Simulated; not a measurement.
Gas-phase electronic energies from the program, PBE0-D4/def2-TZVP geometries. CCSD(T)/CBS is the MP2 limit (def2-TZVPP, def2-QZVPP) plus CCSD(T) − MP2 in def2-TZVPP, frozen cores. This one scheme is used for every species. Functionals use def2-TZVPP. B3LYP here is the variant with VWN-RPA as its local correlation; programs differ in this. HSE06 is defined as in plane-wave codes. One conformer a species, not always the lowest.

`N[SiH2]C=S` + `N=C(F)S` → `N=C(F)S[SiH2]N` + `C=S`  (ligand exchange at the Si–C bond)

```tsv
level	ΔE (kJ/mol)	difference from CCSD(T)/CBS
revPBE-D4	-59.4	3.2
r2SCAN-D4	-60.9	1.7
B97M-V	-60.0	2.6
PBE0-D4	-61.6	1.0
HSE06-D4	-61.4	1.2
B3LYP	-60.4	2.2
LC-ωPBE	-63.3	-0.7
HF/def2-SVP	-67.7	-5.1
CCSD/def2-SVP	-65.6	-3.0
MP2/def2-QZVPP	-64.6	-2.0
CCSD(T)/CBS	-62.6	0
```

**Question.** What do rigid-rotor, harmonic-oscillator terms from PBE0-D4/def2-TZVP frequencies (298.15 K, 1 bar) make of the CCSD(T)/CBS value? (Best estimate.)

**Answer.** The calculation gave: ΔZPE = +4.5 kJ/mol, ΔH = -57.1 kJ/mol, ΔS = -10 J/(mol·K), ΔG = -54.1 kJ/mol. Modes under 50 cm⁻¹ make the entropy rough.

Largest T1 diagnostic among the species: 0.016.

From BLYP to BHLYP (50 % exact exchange), in def2-TZVPP and without D4, ΔE moves by −3.2 kJ/mol. Leaving LDA and LC-ωPBE aside and taking each functional with its dispersion term where it has one, the values, not all of them listed here, spread over 4.9 kJ/mol, from ωB97X-V to BLYP-D4. LDA lies +5.6 kJ/mol from PBE without D4.

CCSD(T)/CBS has its own doubt, a few kJ/mol and more with outer-core shells, so smaller differences from it don't rank the levels.

Wall-clock times of runs on species here (4 to 11 atoms): revPBE-D4/def2-TZVPP single point (4 runs), 0.55 to 3.9 s each on 2 to 4 threads; LC-wPBE/def2-TZVPP single point (4 runs), 0.75 to 6 s each on 2 to 4 threads; CCSD(T)/def2-QZVPP single point, 19 s on 2 threads; PBE0-D4/def2-TZVP vibrational analysis (4 runs), 12 s to 6.3 min each on 2 to 4 threads. They ran on AMD EPYC 7R43 or Arm Neoverse V1 (where recorded). Some hosts were shared, and the program was a development build.
